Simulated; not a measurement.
Reactions of `CC#[C][GeH3]`.

Calculated with an electronic-structure code (gas phase, PBE0-D4/def2-TZVP geometries, no zero-point term in ΔE). CCSD(T)/CBS adds triple-zeta CCSD(T) − MP2 to the extrapolated MP2 energy (def2 sets, frozen cores). This one scheme is used for every species. def2 core potentials past Kr. For Ge, In outer-core shells are correlated without core-valence functions, which leaves a few kJ/mol of doubt a bond. Scalar relativity is left out up to krypton. Each species was taken in one conformer, which may not be the lowest.

(1) Order these by ΔE at CCSD(T)/CBS, lowest first. (Best estimate.)
A. `CC#[C][GeH3]` + `CC[N](C)[InH2]` → `C[N]([GeH3])[InH2]` + `CC#CCC`
B. `CC#[C][GeH3]` + `F[SiH](F)S[SiH3]` → `F[SiH](F)[S][GeH3]` + `CC#C[SiH3]`
C. `CC#[C][GeH3]` + H–F → `FC#[C][GeH3]` + CH₄

Largest T1 diagnostic: 0.016, for `CC[N](C)[InH2]`.

Answers

(1) A (-0.29 eV), B (-0.12 eV), C (+1.22 eV).

Wall times of runs on species here: PBE0-D4/def2-TZVP vibrational analysis (7 runs), 1.2 s to 3.1 min each. They ran on 2 to 8 threads of various AMD EPYC, Arm Neoverse and Intel Xeon processors (where recorded), plus one NVIDIA H100 GPU for one of the runs. Some shared hosts and GPUs; development build.
